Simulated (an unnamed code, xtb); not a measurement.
**Isomers of C7H7B in order of energy**

4 gas-phase structures of C7H7B, from a drawn sample of its isomers (lower ones may exist). Each was relaxed with GFN2-xTB:

A. `BC1=C2CC2=CC=C1`, a singlet
B. `B/C(C)=C\C#CC#C`, a singlet
C. `B/C=C(\C#C)C=C=C`, a singlet
D. `C#CC#CBCC=C`, a singlet

Estimate their order in r2SCAN-D4/def2-SVP energy at these geometries, lowest first.

Calculated order at r2SCAN-D4/def2-SVP: A (0.0), D (121.5), B (160.8), C (168.6) kJ/mol.

Energies above the lowest of each column, in kJ/mol; the last columns are at B3LYP-D3(BJ)/def2-SVP geometries and were run for some of them only (a dash: not run or not comparable):

```tsv
structure	GFN2-xTB	HF/STO-3G	r2SCAN-D4/def2-SVP	B3LYP-D3(BJ)/def2-SVP	CCSD(T)/def2-SVP + ΔMP2/def2-TZVPP
A	0.0	0.0	0.0	0.0	0.0
D	165.2	130.6	121.5	100.9	75.5
B	138.8	168.0	160.8	140.0	121.9
C	164.1	237.0	168.6	–	–
```

Every level run on A puts it lowest or level with the lowest. Flexible structures stand in one conformer each, not always the lowest. Frequencies (GFN2-xTB) were run for A, B, D alone. ΔMP2 is the change of the MP2 energy from the smaller to the larger basis.

Over these structures GFN2-xTB departs from r2SCAN-D4/def2-SVP by 19.7 kJ/mol on average once a common shift is removed. The r2SCAN-D4/def2-SVP energy: about 1.7 s on a shared host. (unnamed code, xtb 6.7.1.)

Hardware used for the timed run behind this: 4 threads of Intel Xeon Platinum 8259CL (Skylake/Cascade Lake). The machine was shared, and the unnamed code was a development build.
